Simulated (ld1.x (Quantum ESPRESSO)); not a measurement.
## Logarithmic derivatives: lanthanum (La), TM

La (Z = 57), norm-conserving Troullier–Martins (Kleinman–Bylander form), made with ld1.x (Quantum ESPRESSO) 7.5 (PBE, scalar-relativistic). Core [Kr] 4d10, reference 4f0 5s2 5p6 5d1 6s0 6p0 (charge +2). Waves: 5s (bound): rc 2.70 bohr; 5p (bound): rc 2.40 bohr; 5d (bound): rc 2.95 bohr; 4f (bound, empty): rc 1.30 bohr. Local part: all-electron potential smoothed inside 1.05 bohr (lloc = -2). Core correction: a·sin(br)/r model core, default radius (core density twice the valence density).

The phase is arctan(r·u′/u) with u = r·R(r), unwrapped; energies in Ry, scanned from -6 to 5 Ry. A pole is an energy at which the radial function vanishes at the test radius. The pseudo phase is shifted by a multiple of π to meet the all-electron one at the reference energy, and phase errors are pseudo minus all-electron; the curves can meet again beyond the range given. Levels narrower than the energy grid can be missing from the lists of poles.

| channel | radius (bohr) | reference energy (Ry) | poles, all-electron | poles, pseudo | unbroken range about the reference energy with phases within 0.05 rad | phase error 1 Ry above the reference energy (rad) |
| --- | --- | --- | --- | --- | --- | --- |
| s | 3.20 | -3.79 | -3.73, 1.37 | -3.73, 1.02 | below -1.2 | -0.001 |
| p | 3.20 | -2.57 | -2.41, 2.47 | -2.41, -0.77, 2.92 | below -1.3 | -0.018 |
| d | 3.20 | -1.08 | -0.48, 4.42 | -0.48, 2.82 | below 0.7 | -0.007 |
| f | 3.20 | -1.25 | -1.20, 1.94 | -1.20, 1.97 | below 3.6 | +0.002 |

Note: ghost states, extra bound levels that the all-electron valence spectrum of the same l lacks: s at -102.5 eV, p at -12.7 eV. A true bound ghost makes a file unfit for plane-wave use.

Phases in the d channel:

| E (Ry) | all-electron | pseudo |
| --- | --- | --- |
| -6.00 | 1.429 | 1.429 |
| -5.74 | 1.425 | 1.425 |
| -5.48 | 1.421 | 1.421 |
| -5.22 | 1.416 | 1.416 |
| -4.96 | 1.410 | 1.410 |
| -4.70 | 1.404 | 1.404 |
| -4.44 | 1.398 | 1.398 |
| -4.18 | 1.390 | 1.390 |
| -3.92 | 1.381 | 1.381 |
| -3.66 | 1.371 | 1.371 |
| -3.40 | 1.359 | 1.359 |
| -3.14 | 1.344 | 1.344 |
| -2.88 | 1.325 | 1.325 |
| -2.62 | 1.301 | 1.300 |
| -2.36 | 1.267 | 1.266 |
| -2.10 | 1.215 | 1.214 |
| -1.84 | 1.125 | 1.123 |
| -1.58 | 0.922 | 0.920 |
| -1.32 | 0.224 | 0.222 |
| -1.06 | -1.012 | -1.012 |
| -0.80 | -1.403 | -1.404 |
| -0.54 | -1.548 | -1.550 |
| -0.28 | -1.630 | -1.634 |
| -0.02 | -1.691 | -1.698 |
| 0.24 | -1.747 | -1.761 |
| 0.50 | -1.809 | -1.836 |
| 0.76 | -1.890 | -1.948 |
| 1.02 | -2.014 | -2.166 |
| 1.28 | -2.246 | -2.748 |
| 1.54 | -2.767 | -3.805 |
| 1.80 | -3.608 | -4.299 |
| 2.06 | -4.120 | -4.490 |
| 2.32 | -4.346 | -4.592 |
| 2.58 | -4.464 | -4.661 |
| 2.84 | -4.535 | -4.717 |
| 3.10 | -4.584 | -4.773 |
| 3.36 | -4.621 | -4.841 |
| 3.62 | -4.649 | -4.952 |
| 3.88 | -4.673 | -5.226 |
| 4.14 | -4.693 | -6.393 |
| 4.40 | -4.711 | -7.367 |
| 4.66 | -4.728 | -7.594 |
| 4.92 | -4.744 | -7.686 |

The calculation behind this took 2.6 s on one thread (processor not recorded).
